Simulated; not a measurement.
**Question.** Name a neutral molecule of B, C, F, O and H with HOMO–LUMO gap (B3LYP/def2-TZVPP) between 9.30 and 9.60 eV and LUMO energy (PBE0/def2-TZVPP) between 0.75 and 1.05 eV (PBE0-D4/def2-TZVP geometry).

**Answer.** `CCOB(F)F` (9.53 eV, 0.81 eV); `CCOB(C)F` (9.32 eV, 0.95 eV); `COB(F)F` (9.58 eV, 0.76 eV). Other molecules can fit too; these were computed, each in one conformer that needn't be the lowest.

B3LYP here is the variant with VWN-RPA as its local correlation; programs differ in this.

Wall-clock times of runs on species here: PBE0-D4/def2-TZVP vibrational analysis (2 runs), 1.9 to 4.2 min each. They ran on 2 to 4 threads of Arm Neoverse N1 (where recorded). Some shared hosts; development build.
